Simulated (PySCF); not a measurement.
Al(H)(F)2(AsH3) (AlAsF2H4), SMILES [AsH3].[F][AlH][F] (of its parts, which are bonded in the computed structure), neutral, multiplicity 1.

Geometry optimised at B3LYP-D3(BJ)/def2-SVP. The structure was generated by enumeration; whether it is a known compound was not checked.

These are PySCF 2.14.0 with B3LYP-D3(BJ)/def2-SVP values and carry that method's errors.

Frequencies are harmonic and unscaled.

| mode | ν (cm⁻¹) | IR (km/mol) | moving atoms (share of kinetic energy) |
|---|---|---|---|
| 1 | 52 | 0.4 | F 75 %, H 12 % |
| 2 | 79 | 0.0 | H 95 % |
| 3 | 99 | 6.4 | F 57 %, As 23 %, H 17 % |
| 4 | 194 | 25.7 | Al 51 %, H 28 %, As 20 % |
| 5 | 248 | 28.5 | F 62 %, Al 25 %, H 12 % |
| 6 | 307 | 0.5 | H 84 % |
| 7 | 328 | 44.7 | H 53 %, Al 24 %, F 18 % |
| 8 | 576 | 407.5 | H 87 %, Al 10 % |
| 9 | 676 | 86.0 | H 91 %, F 8 % |
| 10 | 761 | 61.3 | F 70 %, Al 28 % |
| 11 | 909 | 137.1 | Al 52 %, F 46 % |
| 12 | 919 | 31.3 | H 95 % |
| 13 | 1013 | 12.5 | H 99 % |
| 14 | 1013 | 10.3 | H 99 % |
| 15 | 1988 | 153.9 | H 96 % |
| 16 | 2258 | 44.3 | H 99 % |
| 17 | 2277 | 39.8 | H 99 % |
| 18 | 2282 | 35.4 | H 99 % |
